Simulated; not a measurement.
Reactions of CH₈O₂Si₂, SMILES `OC([SiH3])O[SiH3]`.

Gas-phase electronic energies from the program, PBE0-D4/def2-TZVP geometries. CBS: MP2 limit from def2 TZ/QZ plus the TZ coupled-cluster correction, frozen cores. This one scheme is used for every species. Functionals use def2-TZVPP. Elements past krypton have def2 core potentials. For Sb, Se outer-core shells are correlated without core-valence functions, which leaves a few kJ/mol of doubt a bond. Scalar relativity is left out up to krypton. Each species was taken in one conformer, which may not be the lowest.

```csv
reaction,r2SCAN-D4 (kcal/mol),ωB97M-V (kcal/mol),B2PLYP (kcal/mol),CCSD(T)/CBS(def2) (kcal/mol)
`OC([SiH3])O[SiH3]` + `C=CCO` → `C=CCO[SiH3]` + `OC(O)[SiH3]`,0.5,0.3,0.0,0.2
`OC([SiH3])O[SiH3]` + `C=CCS` → `C=CCS[SiH3]` + `OC(O)[SiH3]`,4.5,5.5,6.8,5.2
`OC([SiH3])O[SiH3]` + `C#CN` → `C#CN[SiH3]` + `OC(O)[SiH3]`,8.4,8.3,8.1,8.0
`OC([SiH3])O[SiH3]` + `CB(C)O` → `CB(C)O[SiH3]` + `OC(O)[SiH3]`,0.8,0.8,0.8,0.5
`OC([SiH3])O[SiH3]` + `[NH2][SbH][OH]` → `[OH][SbH][NH][SiH3]` + `OCO[SiH3]`,-18.7,-18.8,-20.1,-19.8
`OC([SiH3])O[SiH3]` + `[SiH3]C#CS` → `[SiH3]C#CS[SiH3]` + `OC(O)[SiH3]`,4.9,5.9,6.2,5.4
`OC([SiH3])O[SiH3]` + `COC(N)O` → `NC(O)O[SiH3]` + `CC(O)O[SiH3]`,-40.7,-40.8,-41.2,-41.8
`OC([SiH3])O[SiH3]` + H₂S → `OC([SiH3])S` + `O[SiH3]`,-1.1,-0.9,-1.1,-2.2
`OC([SiH3])O[SiH3]` + `C#CO` → `C#CO[SiH3]` + `OCO[SiH3]`,-25.5,-25.3,-27.8,-26.4
`OC([SiH3])O[SiH3]` + `CC[SeH]` → `CC[Se][SiH3]` + `OCO[SiH3]`,-19.1,-18.0,-19.0,-19.4
```

Largest T1 diagnostic: 0.014, for `[NH2][SbH][OH]`.

Wall-clock times of runs on species here (3 to 14 atoms): PBE0-D4/def2-TZVPP single point (25 runs), 0.25 to 6 s each; B97M-V/def2-TZVPP single point (19 runs), 0.55 to 18 s each; PBE0-D4/def2-TZVP relaxation (25 runs), 0.6 s to 5 min each; CCSD(T)/def2-TZVPP single point (25 runs), 0.3 s to 7.3 min each. They ran on 2 to 4 threads of various AMD EPYC, Arm Neoverse and Intel Xeon processors (where recorded). Some hosts were shared, and the program was a development build.
